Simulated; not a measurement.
Sr2+, 36 electrons, occupied as [Kr]. Calculated with a radial shooting solver on a logarithmic mesh with Libxc functionals: scalar-relativistic Kohn-Sham, XLYP, spin-polarised, spherical densities, point nucleus.

Local quantities along the radius. ELF = 1/(1 + alpha^2) is the electron localisation function; alpha = (tau - tau_W)/tau_unif compares the Pauli kinetic energy density with that of the uniform gas (summed over spins). tau is taken from the large components.

```
   r/bohr * ELF (the largest magnitude, 1, reaches the edge; | marks zero)
 0.002347 |                                                      *
 0.003105 |                                                      *
 0.004141 |                                                      *
 0.005524 |                                                      *
 0.007367 |                                                      *
 0.009826 |                                                      *
    0.013 |                                                      *
  0.01734 |                                                      *
  0.02313 |                                                    *
  0.03085 |                                               *
  0.04114 |                                *
  0.05487 |                 *
   0.0726 |                   *
  0.09684 |                                   *
   0.1292 |                                          *
   0.1723 |                                 *
   0.2298 |              *
    0.304 |                       *
   0.4055 |                                        *
   0.5408 |                                        *
   0.7213 |                    *
    0.962 |            *
    1.273 |                                       *
    1.698 |                                              *
    2.264 |                                    *
     3.02 |           *
    4.028 |*
     5.33 *
```

On this mesh the ELF has minima near r = 0.063, 0.23, 0.83 bohr, which separate the shells, and maxima near 0.0015 (1.00), 0.13 (0.78), 0.47 (0.78), 1.7 (0.85).

Self-consistent cycle (total energy in hartree, residual of the potential): 1: -3174.607321, 7e+00; 2: -3178.367581, 4e+00; 3: -3179.715723, 5e-01; 4: -3179.727432, 3e-01; 5: -3179.734124, 7e-02; 6: -3179.734759, 1e-02; 7: -3179.734746, 3e-03; 8: -3179.734739, 1e-04; 9: -3179.734739, 2e-06; 10: -3179.734739, 1e-06; 11: -3179.734739, 8e-07; 12: -3179.734739, 3e-08; 13: -3179.734739, 1e-09.

The run behind this took 0.29 s of wall time on one thread (processor not recorded).
